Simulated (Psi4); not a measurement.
HOSi (SMILES O=[SiH]), doublet, at a GFN2-xTB geometry.

Input for Psi4:
```
memory 2 GB

molecule {
0 2
O     0.93516458   -0.41718063   -0.00427454
Si   -0.41130666    0.26471841    0.00831062
H    -1.72302340   -0.36861259   -0.08215239
}

set {
  basis 6-31g**
  reference uks
}

energy('blyp')
print_variables()
```

### Question
Estimate the number of basis functions that BLYP/6-31G** run with Psi4 returns for this input.

### Answer
39

### Question
Predict the nuclear repulsion energy from BLYP/6-31G**.

### Answer
45.9352 Eh

### Question
Estimate the dipole moment that BLYP/6-31G** returns for this input.

### Answer
2.72 D

### Question
What is the computed <S^2> (BLYP/6-31G**)?

### Answer
0.752

### Question
What is the computed total energy (BLYP/6-31G**)?

### Answer
-365.236575 Ha

These values belong to the state on which the SCF converged, which isn't shown to be the lowest.
